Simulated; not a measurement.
## Abstraction of F: CH7FSi2 + C2H5Mg → CH7Si2 + C2H5FMg

Species: CH7FSi2 `F[SiH2]C[SiH3]`, singlet; C2H5Mg `C[CH2][Mg]`, doublet; CH7Si2 `[SiH2]C[SiH3]`, doublet; C2H5FMg `C[CH2][Mg][F]`, singlet. A radical takes F: the energy is the difference in strength between the Si–F bond broken and the Mg–F bond made.

Shapes, held fixed at every level: PBE0-D4/def2-TZVP. Flexible molecules stand in one conformer, not always the lowest. Programs: an electronic-structure code. Electronic energies: no zero-point or thermal term.

Question: Estimate ΔE of this reaction.

Answer: The highest level, CCSD(T)/def2-TZVPP, gives ΔE = +58.6 kJ/mol; the levels span +53.8 to +73.7. The column of differences is taken from that level and isn't an error. No measured value is set beside it here. Open shells run unrestricted unless RO is named. Correlated rows may include outer-core shells of Mg, which these sets cover unevenly. Core time is wall time times threads, on shared x86 and Arm servers, and rough.

```csv
level,kind,ΔE (kJ/mol),less CCSD(T)/def2-TZVPP,core time (sum over the molecules)
HF/def2-TZVPP,Hartree–Fock,+73.7,+15.1,–
r2SCAN-D4/def2-TZVPP,meta-GGA,+53.8,-4.8,63 s
B3LYP-D4/def2-TZVPP,global hybrid,+59.2,+0.6,45 s
wB97M-V/def2-TZVPP,range-separated hybrid,+58.2,-0.4,2 min
wB97X-V/def2-TZVPP,range-separated hybrid,+55.3,-3.3,94 s
MP2/def2-TZVPP,perturbation theory,+57.6,-1.0,–
CCSD(T)/def2-TZVPP,coupled cluster or CI,+58.6,0.0,18 min
```

Timing: 23 timed runs behind this (inputs of 8 to 11 atoms) needed 2.1 s to 1.8 min of wall time each (median 7.5 s), on 2 to 4 threads of Arm Neoverse V2 or Intel Xeon Platinum 8581C (where recorded). For example: B3LYP-D4/def2-TZVPP single point (4 runs), 2.1 to 4 s each; CCSD(T)/def2-TZVPP single point (4 runs), 50 to 87 s each. Each time covers all that its run computed. Some hosts were shared, and the program was a development build.
